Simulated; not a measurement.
All-electron atom: Be2+ in [He].

Calculated with a radial shooting solver on a logarithmic mesh with Libxc functionals: non-relativistic Kohn-Sham, r2SCAN, spin-polarised, spherical densities, point nucleus; meta-GGA in the generalised Kohn-Sham scheme.

Energy parts (eV):
| part | energy |
|---|---|
| total | -371.641 |
| kinetic | 370.601 |
| electron-nucleus | -802.816 |
| Hartree | 123.687 |
| exchange-correlation | -63.113 |

Orbitals (lengths in bohr, moments of r in powers of bohr; r(max) is where P^2 peaks):
orbital,occ.,eigenvalue (eV),r(max),<1/r>,<r^4>
1s,2,-134.5221,0.2656,3.688,0.1448

The highest occupied level is 1s at -134.52 eV. Summed over all electrons, <r^2> = 0.4683 bohr^2, which gives a Langevin (diamagnetic) susceptibility term of -0.371 x 10^-6 cm^3/mol. The density falls to 0.001 e/bohr^3 at r = 1.46 bohr. The electron density at the nucleus is 34.61 e/bohr^3. Virial ratio -V/T = 2.00281.

Run time: the run behind this took 0.04 s on one thread (processor not recorded).
